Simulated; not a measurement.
Values are calculated unless marked as measured or tabulated.
Correlation energies from several functionals, in hartree. Species: Pd [Kr] 4d10; Hg2+ [Xe] 4f14 5d10; Rn [Rn]; Cs [Xe] 6s1; Eu [Xe] 4f7 6s2. Code: a radial shooting solver on a logarithmic mesh with Libxc functionals. Model: non-relativistic Kohn-Sham, LDA (Slater exchange, Perdew-Wang correlation), spin-polarised, spherical densities, point nucleus. Every spin shell is full or empty, so the densities are truly spherical. Functionals are evaluated on that one density, not self-consistently.

| functional | Pd | Hg2+ | Rn | Cs | Eu |
|---|---|---|---|---|---|
| PW92 | -4.3410 | -8.2424 | -8.9914 | -5.2582 | -6.1736 |
| PZ | -4.3389 | -8.2488 | -9.0017 | -5.2588 | -6.1668 |
| Wigner | -2.4561 | -4.2435 | -4.6460 | -2.9024 | -3.2913 |
| Chachiyo | -4.2817 | -8.1529 | -8.8946 | -5.1907 | -6.0902 |
| PBE | -2.4128 | -4.8559 | -5.3221 | -2.9546 | -3.5213 |
| PBEsol | -2.7341 | -5.4303 | -5.9519 | -3.3406 | -3.9698 |
| LYP | -2.3160 | -4.2864 | -4.6689 | -2.7812 | -3.2464 |
| PW91 | -2.6061 | -5.2086 | -5.7050 | -3.1900 | -3.7946 |
| AM05 | -4.0369 | -7.7707 | -8.4808 | -4.9042 | -5.7798 |
| OP (B88) | -2.2470 | -4.2139 | -4.5792 | -2.6999 | -3.1557 |
| TPSS | -2.4146 | -4.8534 | -5.3197 | -2.9548 | -3.5234 |
| SCAN | -2.4197 | -4.8775 | -5.3474 | -2.9549 | -3.5704 |
| Tao-Mo | -2.3279 | -4.7484 | -5.2030 | -2.8561 | -3.4245 |

Run times: 5 timed runs behind this took 0.24 to 0.4 s of wall time each (median 0.34 s), on one thread (processor not recorded).
